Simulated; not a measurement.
Start from `CSBO` and change one atom or group to get `CS[BH][GeH3]`.

PBE0-D4/def2-TZVP geometries, multiplicity 1. Each molecule was computed in one conformer, which needn't be the lowest.

Scalar relativity is left out up to krypton.

```
                                        property  `CSBO`
              LUMO energy (PBE0/def2-TZVPP) / eV    0.07
size of the dipole moment (B3LYP/def2-TZVPP) / D    2.17
               HOMO energy (PBE/def2-TZVPP) / eV   -5.93
           LUMO energy (ωB97M-V/def2-TZVPP) / eV    1.97
           HOMO–LUMO gap (B3LYP/def2-TZVPP) / eV    6.73
             HOMO energy (B3LYP/def2-TZVPP) / eV   -6.88
```

(1) Give the same properties after the change, and the shifts. (Estimate.)

Answers

(1) Computed: 
| property | `CS[BH][GeH3]` | shift |
| --- | --- | --- |
| LUMO energy (PBE0/def2-TZVPP) / eV | -1.47 | -1.54 |
| size of the dipole moment (B3LYP/def2-TZVPP) / D | 2.51 | 0.34 |
| HOMO energy (PBE/def2-TZVPP) / eV | -6.87 | -0.94 |
| LUMO energy (ωB97M-V/def2-TZVPP) / eV | 0.48 | -1.49 |
| HOMO–LUMO gap (B3LYP/def2-TZVPP) / eV | 6.12 | -0.61 |
| HOMO energy (B3LYP/def2-TZVPP) / eV | -7.75 | -0.87 |

With PBE0 the HOMO falls by 0.86 eV and the LUMO falls by 1.54 eV, so the gap narrows by about 0.68 eV. PBE moves the HOMO by -0.94 eV and ωB97M-V by -0.87 eV. Dipoles are sizes alone; their direction can turn.

B3LYP here is the variant with VWN-RPA as its local correlation; programs differ in this.

Positive LUMOs are unbound, so they and the gaps depend on the basis.

Wall-clock times of runs on species here (9 to 11 atoms): PBE0-D4/def2-TZVPP single point (2 runs), 2.4 to 3.9 s each on 2 to 4 threads; B97M-V/def2-TZVPP single point, 9 s on 2 threads; PBE0-D4/def2-TZVP relaxation (2 runs), 45 to 72 s each on 2 to 4 threads; PBE0-D4/def2-TZVP vibrational analysis, 1.7 min on 2 threads. They ran on Arm Neoverse V1 or Arm Neoverse V2. The hosts were shared with other jobs. The program was a development build.
